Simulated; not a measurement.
One change: `CC(C)(C)[NH][Sn]([CH3])([CH3])[Cl]` becomes `CC(C)(C)[NH][In]([F])[F]`.

PBE0-D4/def2-TZVP geometries, multiplicity 1. Each molecule was computed in one conformer, which needn't be the lowest.

Elements past krypton have def2 core potentials.

| property | `CC(C)(C)[NH][Sn]([CH3])([CH3])[Cl]` |
| --- | --- |
| HOMO–LUMO gap (ωB97M-V/def2-TZVPP) / eV | 10.50 |
| size of the dipole moment (PBE/def2-TZVPP) / D | 2.61 |
| size of the dipole moment (B3LYP/def2-TZVPP) / D | 2.63 |
| LUMO energy (PBE0/def2-TZVPP) / eV | -0.08 |
| HOMO–LUMO gap (PBE/def2-TZVPP) / eV | 4.32 |
| size of the dipole moment (ωB97M-V/def2-TZVPP) / D | 2.59 |

**Question.** What does the change do to each property? (Best estimate.)

**Answer.** The calculation gave: 
```
                                          property  `CC(C)(C)[NH][In]([F])[F]`  shift
           HOMO–LUMO gap (ωB97M-V/def2-TZVPP) / eV                        9.60  -0.90
    size of the dipole moment (PBE/def2-TZVPP) / D                        4.60   1.99
  size of the dipole moment (B3LYP/def2-TZVPP) / D                        4.67   2.04
                LUMO energy (PBE0/def2-TZVPP) / eV                       -2.02  -1.94
               HOMO–LUMO gap (PBE/def2-TZVPP) / eV                        3.21  -1.11
size of the dipole moment (ωB97M-V/def2-TZVPP) / D                        4.48   1.89
```

With PBE0 the HOMO falls by 0.79 eV and the LUMO falls by 1.94 eV, so the gap narrows by about 1.15 eV. PBE moves the HOMO by -0.79 eV and ωB97M-V by -0.79 eV. Dipoles are sizes alone; their direction can turn.

B3LYP here is the variant with VWN-RPA as its local correlation; programs differ in this.

Positive LUMOs are unbound, so they and the gaps depend on the basis.

Wall-clock times of runs on species here (18 to 25 atoms): PBE0-D4/def2-TZVPP single point (2 runs), 1.9 to 6.5 s each; B97M-V/def2-TZVPP single point (2 runs), 3.1 to 7.5 s each; wB97M-V/def2-TZVPP single point (2 runs), 4.3 to 17 s each; PBE0-D4/def2-TZVP relaxation (2 runs), 21 to 45 s each. They ran on one NVIDIA H100 GPU, with 2 to 6 threads (processor not recorded). Some GPUs were shared with other jobs. The program was a development build.
